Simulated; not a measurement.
Reactions of C3H10OSi, SMILES `CC([SiH3])CO`.

Calculated with an electronic-structure code (gas phase, PBE0-D4/def2-TZVP geometries, no zero-point term in ΔE). CBS: MP2 limit from def2 TZ/QZ plus the TZ coupled-cluster correction, frozen cores. This one scheme is used for every species. Functionals use def2-TZVPP. B3LYP here is the variant with VWN-RPA as its local correlation; programs differ in this. Each species was taken in one conformer, which may not be the lowest.

```
                                                                      reaction  PBE0-D4 (eV)  B3LYP-D4 (eV)  CCSD(T)/CBS(def2) (eV)
`CC([SiH3])CO` + `[SiH3][NH][AlH][Cl]` → `[SiH3][N]([SiH3])[AlH][Cl]` + `CCCO`         -0.66          -0.69                   -0.70
                                `CC([SiH3])CO` + `BO` → `BOC(C)[SiH3]` + CH₃OH          0.60           0.50                    0.62
                                 `CC([SiH3])CO` + `NCS` → `[SiH3]NCS` + `CCCO`         -0.60          -0.68                   -0.62
                                 `CC([SiH3])CO` + `C=N` → `N=CCO` + `CC[SiH3]`         -0.44          -0.40                   -0.33
   `CC([SiH3])CO` + `C[Si](O)([SiH3])S` → `O[Si]([SiH3])([SiH3])S` + `CC(C)CO`          0.25           0.32                    0.33
                           `CC([SiH3])CO` + `CN(C)N` → `CN(C)N[SiH3]` + `CCCO`         -0.41          -0.48                   -0.43
   `CC([SiH3])CO` + `[CH3][AlH][S][SiH3]` → `[SiH3][AlH][S][SiH3]` + `CC(C)CO`          0.11           0.21                    0.20
                   `CC([SiH3])CO` + `C=C[SiH2]O` → `C=C[SiH2]O[SiH3]` + `CCCO`         -1.13          -1.25                   -1.21
                         `CC([SiH3])CO` + `COB(N)O` → `COB(N)O[SiH3]` + `CCCO`         -0.95          -1.08                   -1.03
                               `CC([SiH3])CO` + `NCS` → `NC([SiH3])S` + `CCCO`         -0.08          -0.08                   -0.07
```

Largest T1 diagnostic: 0.014, for `BO`.

Wall-clock times of runs on species here (5 to 15 atoms): PBE0-D4/def2-TZVPP single point (24 runs), 0.65 to 9.5 s each on 2 to 4 threads, plus one NVIDIA H100 GPU for 2 of the runs; PBE0-D4/def2-TZVP vibrational analysis (14 runs), 11 s to 4 min each on 2 to 4 threads, plus one NVIDIA H100 GPU for one of the runs. They ran on various AMD EPYC, Arm Neoverse and Intel Xeon processors (where recorded). Some hosts and some GPUs were shared with other jobs. The program was a development build.
